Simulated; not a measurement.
Values are calculated unless marked as measured or tabulated.
Spin polarisation of the 5f12 shell in Fm+. Start: [Rn] 5f(up 6, down 6) 7s(up 0.5, down 0.5); electrons of 5f are moved from spin down to spin up, other shells keep equal spins. Level of theory: scalar-relativistic Kohn-Sham, PBEsol, spin-polarised, spherical densities, finite nucleus; Fermi nuclear charge, rms radius of each element as measured or else 0.836 A^(1/3) + 0.57 fm (a radial shooting solver on a logarithmic mesh with Libxc functionals).

| moment (Bohr magnetons) | E - E(0) (eV) | e(5f up) (eV) | e(5f down) (eV) | 7s down minus up (eV) | 6p down minus up (eV) | 6s down minus up (eV) |
|---|---|---|---|---|---|---|
| 0 | 0.000 | -11.861 | -11.861 | 0.000 | 0.000 | 0.000 |
| 0.5 | -0.035 | -11.998 | -11.719 | 0.028 | 0.176 | 0.255 |
| 1 | -0.139 | -12.131 | -11.574 | 0.055 | 0.351 | 0.511 |
| 1.5 | -0.314 | -12.261 | -11.424 | 0.083 | 0.527 | 0.766 |
| 2 | -0.558 | -12.386 | -11.271 | 0.111 | 0.703 | 1.022 |

At moment 2 the spin-polarisation energy is -0.558 eV and the 5f exchange splitting 1.116 eV, that is 0.558 eV per Bohr magneton; E = -I m^2/4 would give I = 0.558 eV.

Timing: 5 timed runs behind this took 0.36 to 0.43 s of wall time each (median 0.39 s), on one thread (processor not recorded).
